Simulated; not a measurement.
`C[CH](O)[GaH2]` + `PS` → `S[PH][GaH2]` + ethanol at 500 K and 1 bar (ligand exchange at a Ga–C bond).

Computed with an electronic-structure code on PBE0-D4/def2-TZVP structures; ΔE is electronic, products minus reactants. CBS: MP2 limit from def2 TZ/QZ plus the TZ coupled-cluster correction, frozen cores. This one scheme is used for every species. For Ga outer-core shells are correlated without core-valence functions, which leaves a few kJ/mol of doubt a bond. Scalar relativity is left out up to krypton. Each species was taken in one conformer, which may not be the lowest. Close contacts that the SMILES don't draw, and that count in the energies: Ga···O 2.32 Å in `C[CH](O)[GaH2]`; Ga···S 2.53 Å in `S[PH][GaH2]`.

| species | CCSD(T)/CBS energy (Eh) | H − E (kJ/mol) | S (J/(mol·K)) |
| --- | --- | --- | --- |
| `C[CH](O)[GaH2]` | -2079.39695 | 261.6 | 396.2 |
| `PS` | -740.51379 | 96.2 | 298.4 |
| `S[PH][GaH2]` | -2665.06354 | 126.1 | 372.3 |
| `CCO` | -154.88256 | 240.4 | 310.3 |

H − E and S are ideal-gas, rigid-rotor, harmonic terms from PBE0-D4/def2-TZVP, for one conformer and one mirror image of each species. 1 Eh = 2625.50 kJ/mol, R = 8.31446 J/(mol·K).

Problem. By hand: ΔE, ΔH, ΔS and ΔG.

Solution. ΔE = (-2665.06354) + (-154.88256) − (-2079.39695) − (-740.51379) = -0.03536 Eh = -92.8 kJ/mol. Δ(H − E) = 126.1 + 240.4 − 261.6 − 96.2 = 8.7, so ΔH = -84.1 kJ/mol. ΔS = 372.3 + 310.3 − 396.2 − 298.4 = -12.0 J/(mol·K). ΔG = -84.1 − 500 × (-12.0)/1000 = -78.1 kJ/mol.

Problem. By hand: the equilibrium constant, and the temperature at which ΔG would vanish if ΔH and ΔS stayed fixed.

Solution. log₁₀ K = −ΔG/(RT ln 10) = 8.2. ΔG = 0 at ΔH/ΔS = 7008 K, far beyond where these terms or the molecules hold.

The number of gas molecules stays the same, so ΔS is small and ΔH decides. A doubt of 5 kJ/mol in ΔE shifts log₁₀ K by 0.5 here. Other conformers and mirror images would add mixing entropy, several J/(mol·K) or more a flexible species. These are equilibria of isolated gas molecules and say nothing of rates. Largest T1 diagnostic: 0.014 (customary marks: 0.02 for closed shells, 0.045 for open ones).

Wall times of runs on species here (5 to 11 atoms): PBE0-D4/def2-TZVP relaxation (4 runs), 6 to 58 s each on 2 threads, plus one NVIDIA H100 GPU for one of the runs; PBE0-D4/def2-TZVP vibrational analysis (4 runs), 20 to 75 s each on 2 threads, plus one NVIDIA H100 GPU for one of the runs. They ran on various AMD EPYC and Arm Neoverse processors (where recorded). Some hosts and some GPUs were shared, and the program was a development build.
